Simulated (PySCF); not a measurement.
**Finite-field polarisability of C²⁺ (carbon, charge +2)**

[He] 2s2, closed-shell 1S. Computed with PySCF 2.14 in aug-cc-pwCVQZ (9s8p6d4f2g, 109 functions), with the non-relativistic Hamiltonian (point nucleus). Frozen: 1s2. Energy changes in a uniform field (μhartree):

| axis | F (au) | HF | MP2 | CCSD | CCSD(T) |
| --- | --- | --- | --- | --- | --- |
| x | 0.0067 | -101.187 | -95.763 | -86.168 | -86.168 |
| x | 0.0134 | -404.745 | -383.063 | -344.710 | -344.710 |

**Question.** Derive α along x at CCSD(T) from the two fields.

**Answer.** With ΔE = −αF²/2 − γF⁴/24, α = −(16 ΔE(F) − ΔE(2F))/(6F²) = 3.839 bohr³.

**Question.** And the mean polarisability at each level?

**Answer.** HF 4.508, MP2 4.267, CCSD 3.839, CCSD(T) 3.839 bohr³.
